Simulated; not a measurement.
All-electron atom: Ta in [Xe] 4f14 5d3 6s2.

All-electron calculation, scalar-relativistic Kohn-Sham, r2SCAN, spin-polarised, spherical densities, finite nucleus; open shells are filled with parallel spins first (spin-orbit coupling, left out, can overturn this in heavy ions); meta-GGA in the generalised Kohn-Sham scheme; Fermi nuclear charge, rms radius 5.3507 fm. Program: a radial shooting solver on a logarithmic mesh with Libxc functionals.

Energy parts (hartree):
part                       energy
total                 -15604.0051
kinetic                17139.9093
electron-nucleus      -38534.5710
Hartree                 6106.3270
exchange-correlation    -315.6703

Orbitals (lengths in bohr, moments of r in powers of bohr; <r^-3> diverges for s and p1/2):
| orbital | occ. | eigenvalue (hartree) | <r^-3> |
|---|---|---|---|
| 1s up | 1 | -2478.273 | - |
| 1s down | 1 | -2478.274 | - |
| 2s up | 1 | -426.7295 | - |
| 2s down | 1 | -426.7236 | - |
| 2p up | 3 | -373.8827 | 18750 |
| 2p down | 3 | -373.8783 | 18750 |
| 3s up | 1 | -98.10577 | - |
| 3s down | 1 | -98.10614 | - |
| 3p up | 3 | -82.31186 | 4171 |
| 3p down | 3 | -82.31178 | 4171 |
| 3d up | 5 | -63.84840 | 537.1 |
| 3d down | 5 | -63.84577 | 537.1 |
| 4s up | 1 | -20.19956 | - |
| 4s down | 1 | -20.19623 | - |
| 4p up | 3 | -14.99555 | 956.7 |
| 4p down | 3 | -14.99282 | 956.3 |
| 4d up | 5 | -8.29935 | 105.3 |
| 4d down | 5 | -8.29587 | 105.3 |
| 4f up | 7 | -0.91531 | 17.19 |
| 4f down | 7 | -0.90492 | 17.32 |
| 5s up | 1 | -2.76113 | - |
| 5s down | 1 | -2.71711 | - |
| 5p up | 3 | -1.51485 | 129.0 |
| 5p down | 3 | -1.44822 | 134.0 |
| 5d up | 3 | -0.16287 | 5.624 |
| 5d down | 0 | -0.07559 | 5.233 |
| 6s up | 1 | -0.22495 | - |
| 6s down | 1 | -0.17546 | - |
| 6p up | 0 | -0.05141 | 8.305 |
| 6p down | 0 | -0.03307 | 6.199 |

The highest occupied level is 5d up at -4.432 eV. The density falls to 0.001 e/bohr^3 at r = 4.89 bohr.

Run on one thread of a shared host, so times are rough (Intel(R) Xeon(R) Platinum 8488C): 0.32 s of CPU time, 0.34 s wall, 13 iterations on 2440 mesh points.
